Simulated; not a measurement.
Reactions of AsGeH₅O (`O[AsH][GeH3]`).

Gas-phase electronic energies from the program, PBE0-D4/def2-TZVP geometries. CCSD(T)/CBS adds triple-zeta CCSD(T) − MP2 to the extrapolated MP2 energy (def2 sets, frozen cores). This one scheme is used for every species, atoms too. Functionals use def2-TZVPP. B3LYP here is the variant with VWN-RPA as its local correlation; programs differ in this. No spin–orbit coupling; open shells (•) take unrestricted orbitals. Spin–orbit coupling would lower the free atoms: a little for O; clearly for Ge. For As, Ge outer-core shells are correlated without core-valence functions, so the limit isn't a true one: a few kJ/mol of doubt a bond, and 10 to 20 or more in all where bonds break to atoms. Scalar relativity is left out up to krypton. Each species was taken in one conformer, which may not be the lowest.

| reaction | CCSD(T)/CBS(def2) (kJ/mol) |
| --- | --- |
| `O[AsH][GeH3]` + `C[SiH3]` → `C[SiH2][AsH]O` + GeH₄ | 5 |
| `O[AsH][GeH3]` + `OCB(F)S` → `FB(S)[CH2][GeH3]` + `O[AsH]O` | -91 |
| `O[AsH][GeH3]` + `C[SiH2]Cl` → `C[SiH2][AsH]O` + `[Cl][GeH3]` | 39 |
| `O[AsH][GeH3]` + `CNC(C)C` → `CN[AsH]O` + `C[CH](C)[GeH3]` | ? |
| `O[AsH][GeH3]` + SiH₄ → `O[AsH][SiH3]` + GeH₄ | 10 |
| `O[AsH][GeH3]` + `OC(O)F` → `OC(F)[O][GeH3]` + `O[AsH2]` | 0 |
| `O[AsH][GeH3]` + `C[SiH2]C[SiH2]O` → `O[SiH2][CH2][GeH3]` + `C[SiH2][AsH]O` | ? |
| `O[AsH][GeH3]` + H₂O → `O[AsH]O` + GeH₄ | 22 |
| `O[AsH][GeH3]` + `CO[SiH]([SiH3])Cl` → `O[AsH][SiH3]` + `CO[SiH](Cl)[GeH3]` | ? |
| `O[AsH][GeH3]` → As• + Ge• + 5 H• + O• | 2189 |

**Question.** Fill in the missing values. (Estimate.)

**Answer.** The calculation gave: `O[AsH][GeH3]` + `CNC(C)C` → `CN[AsH]O` + `C[CH](C)[GeH3]`: -15.7 kJ/mol; `O[AsH][GeH3]` + `C[SiH2]C[SiH2]O` → `O[SiH2][CH2][GeH3]` + `C[SiH2][AsH]O`: +17.4 kJ/mol; `O[AsH][GeH3]` + `CO[SiH]([SiH3])Cl` → `O[AsH][SiH3]` + `CO[SiH](Cl)[GeH3]`: +3.0 kJ/mol.

Largest T1 diagnostic: 0.013, for `O[AsH]O`.

Wall-clock times of runs on species here (3 to 16 atoms): PBE0-D4/def2-TZVPP single point (22 runs), 0.2 to 13 s each on 2 to 4 threads, plus one NVIDIA H100 GPU for one of the runs; PBE0-D4/def2-TZVP vibrational analysis (16 runs), 0.8 s to 12 min each on 2 to 4 threads. They ran on various AMD EPYC and Arm Neoverse processors (where recorded). Some hosts and some GPUs were shared, so the times are rough. The program was a development build.
